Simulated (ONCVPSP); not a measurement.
Pseudopotential generation for niobium (Nb): ONCV, PBE, scalar-relativistic.

```json
{"Element": "niobium", "Generator": "ONCVPSP 4.0.1", "Type": "optimised norm-conserving Vanderbilt (ONCV)", "Functional": "PBE", "Relativity": "scalar-relativistic", "Frozen core": "[Ar] 3d10", "Valence charge": "13", "Reference configuration": "4s2 4p6 4d2 (charge +3)", "Partial waves": "4s: rc 1.15 bohr, ncon 4, nbas 8, qcut 5.7 1/bohr, 2 projectors, debl 1.1 Ha; 4p: rc 0.45 bohr, ncon 4, nbas 9, qcut 17.7 1/bohr, 1 projector; 4d: rc 2.60 bohr, ncon 4, nbas 9, qcut 5.8 1/bohr, 2 projectors, debl 1 Ha", "Local potential": "polynomial inside 0.45 bohr (lpopt 4, dvloc0 3 Ha)", "Core correction": "Teter function fitted to the true core (icmod 2), fcfact 0.3"}
```

All-electron outer shells of the reference configuration (PBE, scalar-relativistic, ld1.x):

```json
{"shell": "4s", "level (eV)": "-88.94", "outermost node (bohr)": "0.53", "outermost maximum (bohr)": "1.02"}
{"shell": "4p", "level (eV)": "-64.63", "outermost node (bohr)": "0.54", "outermost maximum (bohr)": "1.12"}
{"shell": "4d", "level (eV)": "-30.60", "outermost node (bohr)": "0.55", "outermost maximum (bohr)": "1.40"}
```

**Question.** Is a potential produced?

**Answer.** No. ONCVPSP 4.0.1 stopped with "oncvpsp: lschvkbb ERROR 2 1 100": the bound-state solver with the separable projectors failed. The 4p radius of 0.45 bohr lies inside the outermost node of the all-electron wave at 0.54 bohr.

Cost: the ONCVPSP run behind this lasted 1.6 s of wall time on one thread (processor not recorded).
